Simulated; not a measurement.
A set of 12 reactions (hydrogenolysis), with CCSD(T)/CBS values in kJ/mol:

```tsv
reaction	ΔE
`C=C(F)I` + H₂ → `C=CI` + H–F	-108.5
`C[SiH2]SSC` + H₂ → `CSS[SiH3]` + CH₄	-18.6
`O[AsH]O` + H₂ → `O[AsH2]` + H₂O	-9.2
`NCC(N)N` + H₂ → `CC(N)N` + NH₃	-91.1
`C=CN([SiH2]Cl)[SiH2]Cl` + H₂ → `C=CN([SiH3])[SiH2]Cl` + HCl	95.0
`O[Si](Cl)(Cl)Cl` + H₂ → `O[SiH](Cl)Cl` + HCl	71.7
`CC(=O)O[Si](F)(Cl)Cl` + H₂ → `F[SiH](Cl)Cl` + `CC(=O)O`	68.2
`OC(=S)N[SiH3]` + H₂ → `[SiH3]NC=S` + H₂O	-19.3
`ClB(Cl)B1CN1` + H₂ → `B1CN1` + `ClBCl`	-19.5
`F[Si]1(Br)CC1` + H₂ → `Br[SiH]1CC1` + H–F	101.8
`CNCC=C=N` + H₂ → `CC=C=N` + CH₃NH₂	-77.8
`CCCBS` + H₂ → `CBS` + `CC`	-66.6
```

Computed with an electronic-structure code on PBE0-D4/def2-TZVP structures; ΔE is electronic, products minus reactants. CCSD(T)/CBS adds triple-zeta CCSD(T) − MP2 to the extrapolated MP2 energy (def2 sets, frozen cores). This one scheme is used for every species. Functionals use def2-TZVPP. B3LYP here is the variant with VWN-RPA as its local correlation; programs differ in this. def2 core potentials past Kr. For As, Br, I outer-core shells are correlated without core-valence functions, which leaves a few kJ/mol of doubt a bond. Scalar relativity is left out up to krypton. Each species was taken in one conformer, which may not be the lowest.

Task: Give the mean, mean absolute and largest difference (level minus CCSD(T)/CBS, kJ/mol) for: PBE-D4, r2SCAN-D4, B3LYP-D4, ωB97X-V, ωB97M-V, PBE, r2SCAN, PBE0, B3LYP, MP2/def2-TZVPP, CCSD(T)/def2-TZVPP, MP2/def2-QZVPP, SCS-MP2/def2-QZVPP, HF/CBS(def2). (Best estimate.)

Result: The calculation gave: 
```
             level   mean  mean absolute  largest
            PBE-D4    5.3            7.6     24.5
         r2SCAN-D4    7.0            7.5     23.8
          B3LYP-D4    2.6            4.2     17.0
           ωB97X-V    2.4            5.3     17.7
           ωB97M-V    2.8            4.4     15.4
               PBE   -0.7            8.4     23.0
            r2SCAN    5.3            6.8     23.5
              PBE0   -4.2            7.6    -19.3
             B3LYP   -6.8            9.9    -21.0
    MP2/def2-TZVPP    3.7            3.9      6.2
CCSD(T)/def2-TZVPP   -0.6            2.1     -5.4
    MP2/def2-QZVPP    4.1            4.6      8.5
SCS-MP2/def2-QZVPP    0.0            1.9      5.2
      HF/CBS(def2)  -16.4           17.0    -32.4
```

The largest T1 diagnostic in the set is 0.017, for `[SiH3]NC=S` (customary mark 0.02).

CCSD(T)/CBS is a level of theory with its own doubt, and the functionals carry their triple-zeta basis error, so these figures describe this set and don't rank the functionals.

Wall times of runs on species here (2 to 14 atoms): PBE-D4/def2-TZVPP single point (34 runs), 0.1 to 6.5 s each on 2 to 4 threads, plus one NVIDIA H100 GPU for 4 of the runs; B97M-V/def2-TZVPP single point (27 runs), 0.15 to 14 s each on 2 to 4 threads, plus one NVIDIA H100 GPU for 3 of the runs; wB97M-V/def2-TZVPP single point (34 runs), 0.15 to 20 s each on 2 to 4 threads, plus one NVIDIA H100 GPU for 4 of the runs; PBE0-D4/def2-TZVP vibrational analysis (26 runs), 0.15 s to 3.5 min each on 2 to 4 threads, plus one NVIDIA H100 GPU for 3 of the runs. They ran on various AMD EPYC, Arm Neoverse and Intel Xeon processors (where recorded). Some hosts and some GPUs were shared, and the program was a development build.
